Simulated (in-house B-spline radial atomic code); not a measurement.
# Ionising neutral livermorium with different functionals

Computed with an all-electron radial atomic-structure program (B-spline basis): four-component Dirac-Coulomb Hamiltonian, Fermi nucleus of rms radius 6.12259 fm, spin-restricted, spherical fractional occupations for the functionals. The ionisation energy is the difference of two self-consistent energies, [Rn] 5f14 6d10 7s2 7p4 → [Rn] 5f14 6d10 7s2 7p3, without Breit or QED terms; ε is the level of the shell that loses the electron (mean over j). The electron is taken from both j subshells in proportion to 2j + 1, so the result is a j average, not the step between ground levels.

Hybrids are left out here: with spherical fractional occupations of an open shell their exact exchange keeps a self-interaction that integer-occupation calculations don't have.

| method | rung | ΔSCF (eV) | -ε(7p) (eV) |
| --- | --- | --- | --- |
| LDA VWN5 | LDA | 9.79 | 6.42 |
| relativistic LDA | LDA | 9.75 | 6.38 |
| LDA PW92 | LDA | 9.79 | 6.42 |
| LDA exchange-only | LDA | 8.70 | 5.41 |
| PBE | GGA | 9.53 | 6.19 |
| PBEsol | GGA | 9.58 | 6.23 |
| BLYP | GGA | 9.44 | 6.08 |
| RPBE | GGA | 9.45 | 6.12 |
| PW91 | GGA | 9.59 | 6.24 |
| BP86 | GGA | 9.70 | 6.34 |
| AM05 | GGA | 9.53 | 6.18 |
| OLYP | GGA | 9.30 | 5.96 |

Timing: 12 timed runs behind this took 3.1 to 3.5 s of wall time each (median 3.3 s), on one thread (processor not recorded).
